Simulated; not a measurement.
Born–Oppenheimer molecular dynamics of BClH4OS (8 atoms, charge 0, multiplicity 1). It starts at the highest image of a converged band. Of that band: Neighbouring images differ by up to 1.5 eV, so the band resolves the path poorly. A vibrational analysis at the climbing image gives one clearly imaginary mode, 1120i cm⁻¹: a first-order saddle point.

The calculation used RKS B3LYP-D4/6-31G*.

```
ensemble                      : NVE (velocity Verlet)
time step                     : 0.5 fs
steps asked                   : 200
starting velocities drawn for : 100 K
seed                          : 5459
```

First frame:

```xyz
8
Properties=species:S:1:pos:R:3
B -0.042 0.263 0.036
H -0.196 -0.211 1.256
O 1.224 0.038 -0.469
H 1.362 -0.899 -0.672
Cl -1.557 -0.266 -0.836
S -0.061 2.269 0.547
H -1.405 2.399 0.564
H -0.159 0.865 1.368
```

(1) How far do the bonds stretch over the last three quarters of this one trajectory? (Pairs bonded in most of those frames.)

Answers

(1) 
| bond | mean (Å) | spread (Å) | shortest | longest |
| --- | --- | --- | --- | --- |
| B1–H2 | 1.196 | 0.015 | 1.17 | 1.22 |
| B1–O3 | 1.361 | 0.025 | 1.32 | 1.41 |
| B1–Cl5 | 1.809 | 0.061 | 1.70 | 1.90 |
| O3–H4 | 0.976 | 0.010 | 0.96 | 1.00 |
| S6–H7 | 1.356 | 0.012 | 1.33 | 1.38 |
| S6–H8 | 1.371 | 0.032 | 1.32 | 1.43 |

Pairs bonded in part of these frames only: B1–S6 11 %.

Mean temperature of the second half: 1656 K. The conserved energy stayed within 0.067 meV per atom of its start (net change -0.037 meV per atom), so the integration is sound. The kinetic energy rose, since the run started high on the potential surface and went downhill. It ends in pieces (BClH2O + H2S), so much of that is their flight and rotation, not heat. A run of 0.1 ps of so small a system gives no equilibrium averages. The orbitals stay closed-shell, which can raise the energy where a bond breaks towards radicals; this wasn't checked here.

The run took 10 min on 1 thread of Intel(R) Xeon(R) Platinum 8488C (Sapphire Rapids) (shared host), peak memory 0.18 GiB.
